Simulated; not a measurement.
Reactions of `Cl[SiH2][SnH3]`.

Gas-phase electronic energies from the program, PBE0-D4/def2-TZVP geometries. CBS: MP2 limit from def2 TZ/QZ plus the TZ coupled-cluster correction, frozen cores. This one scheme is used for every species, atoms too. Functionals use def2-TZVPP. No spin–orbit coupling; open shells (•) take unrestricted orbitals. Spin–orbit coupling would lower the free atoms: a little for Cl, Si; strongly for Sn. def2 core potentials past Kr. Bonds to Sn are less sure, by a few kJ/mol each and by 10 to 20 or more in all where they break to atoms, as the def2 sets lack core-valence functions. One conformer a species, not always the lowest.

```
                                                               reaction  CCSD(T)/CBS(def2) (kJ/mol)
       `Cl[SiH2][SnH3]` + `[AlH2][SH]` → `[AlH2][S][SnH3]` + `[SiH3]Cl`                         -46
`Cl[SiH2][SnH3]` + `C=C[SiH](N)Cl` → `C=C[SiH](Cl)N[SiH2]Cl` + `[SnH4]`                           ?
                              `Cl[SiH2][SnH3]` → Cl• + 5 H• + Si• + Sn•                        2077
                             `Cl[SiH2][SnH3]` → `[SiH2]` + `[Cl][SnH3]`                         262
                     `Cl[SiH2][SnH3]` + H₂O → `[OH][SnH3]` + `[SiH3]Cl`                          12
                    `Cl[SiH2][SnH3]` + `FBS` → `F[SiH2][SnH3]` + `SBCl`                          16
      `Cl[SiH2][SnH3]` + `[CH3][AlH2]` → `[CH3][AlH][SiH2][SnH3]` + HCl                          69
                       `Cl[SiH2][SnH3]` + `CC` → `CC[SiH2][SnH3]` + HCl                          96
          `Cl[SiH2][SnH3]` + `O[SiH2]F` → `F[SiH2]O[SiH2]Cl` + `[SnH4]`                           ?
                      `Cl[SiH2][SnH3]` + CH₃OH → `CO[SiH2][SnH3]` + HCl                           ?
```

(1) Fill in the missing values. (Best estimate.)

Largest T1 diagnostic: 0.014, for `[SiH2]`.

Results:

(1) The calculation gave: `Cl[SiH2][SnH3]` + `C=C[SiH](N)Cl` → `C=C[SiH](Cl)N[SiH2]Cl` + `[SnH4]`: -41.2 kJ/mol; `Cl[SiH2][SnH3]` + `O[SiH2]F` → `F[SiH2]O[SiH2]Cl` + `[SnH4]`: -92.4 kJ/mol; `Cl[SiH2][SnH3]` + CH₃OH → `CO[SiH2][SnH3]` + HCl: +8.5 kJ/mol.

Wall-clock times of runs on species here (2 to 14 atoms): PBE0-D4/def2-TZVPP single point (23 runs), 0.2 to 5 s each on 2 to 4 threads, plus one NVIDIA H100 GPU for 2 of the runs; CCSD(T)/def2-TZVPP single point (23 runs), 0.25 s to 4.1 min each on 2 to 4 threads, plus one NVIDIA H100 GPU for 2 of the runs; PBE0-D4/def2-TZVP relaxation (23 runs), 0.65 s to 2.4 min each on 2 to 4 threads, plus one NVIDIA H100 GPU for 2 of the runs; PBE0-D4/def2-TZVP vibrational analysis (19 runs), 0.8 s to 3.2 min each on 2 to 4 threads. They ran on various AMD EPYC and Arm Neoverse processors (where recorded). Some hosts and some GPUs were shared, so the times are rough. The program was a development build.
